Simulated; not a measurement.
`N[BH][SnH3]` + `O[SiH3]` → `[SiH3][O][SnH3]` + `BN` at 600 K and 1 bar (cleavage of the Sn–B bond).

Gas-phase electronic energies from the program, PBE0-D4/def2-TZVP geometries. CCSD(T)/CBS adds triple-zeta CCSD(T) − MP2 to the extrapolated MP2 energy (def2 sets, frozen cores). This one scheme is used for every species. Elements past krypton have def2 core potentials. For Sn outer-core shells are correlated without core-valence functions, which leaves a few kJ/mol of doubt a bond. One conformer a species, not always the lowest.

| species | CCSD(T)/CBS energy (Eh) | H − E (kJ/mol) | S (J/(mol·K)) |
| --- | --- | --- | --- |
| `N[BH][SnH3]` | -297.14394 | 211.0 | 401.2 |
| `O[SiH3]` | -366.69042 | 135.7 | 307.9 |
| `[SiH3][O][SnH3]` | -581.91447 | 186.6 | 451.0 |
| `BN` | -81.93499 | 155.9 | 270.2 |

H − E and S are ideal-gas, rigid-rotor, harmonic terms from PBE0-D4/def2-TZVP, for one conformer and one mirror image of each species. 1 Eh = 2625.50 kJ/mol, R = 8.31446 J/(mol·K).

Problem. By hand: ΔE, ΔH, ΔS and ΔG.

Solution. ΔE = (-581.91447) + (-81.93499) − (-297.14394) − (-366.69042) = -0.01510 Eh = -39.6 kJ/mol. Δ(H − E) = 186.6 + 155.9 − 211.0 − 135.7 = -4.2, so ΔH = -43.8 kJ/mol. ΔS = 451.0 + 270.2 − 401.2 − 307.9 = 12.1 J/(mol·K). ΔG = -43.8 − 600 × (12.1)/1000 = -51.1 kJ/mol.

Problem. By hand: the equilibrium constant, and the temperature at which ΔG would vanish if ΔH and ΔS stayed fixed.

Solution. log₁₀ K = −ΔG/(RT ln 10) = 4.4. ΔH and −TΔS have one sign here, so there is no such temperature.

The number of gas molecules stays the same, so ΔS is small and ΔH decides. A doubt of 5 kJ/mol in ΔE shifts log₁₀ K by 0.4 here. Other conformers and mirror images would add mixing entropy, several J/(mol·K) or more a flexible species. Modes under 60 cm⁻¹, often nearly free rotors, make the harmonic entropy too high. These are equilibria of isolated gas molecules and say nothing of rates. Largest T1 diagnostic: 0.014 (customary marks: 0.02 for closed shells, 0.045 for open ones).

ΔS is within the doubt of such terms, so its sign, and with it that verdict, could turn.

Wall-clock times of runs on species here (6 to 9 atoms): PBE0-D4/def2-TZVP relaxation (4 runs), 3.3 to 27 s each; PBE0-D4/def2-TZVP vibrational analysis (4 runs), 9 s to 1.8 min each. They ran on 2 threads of Arm Neoverse V2 (where recorded). Some hosts were shared with other jobs. The program was a development build.
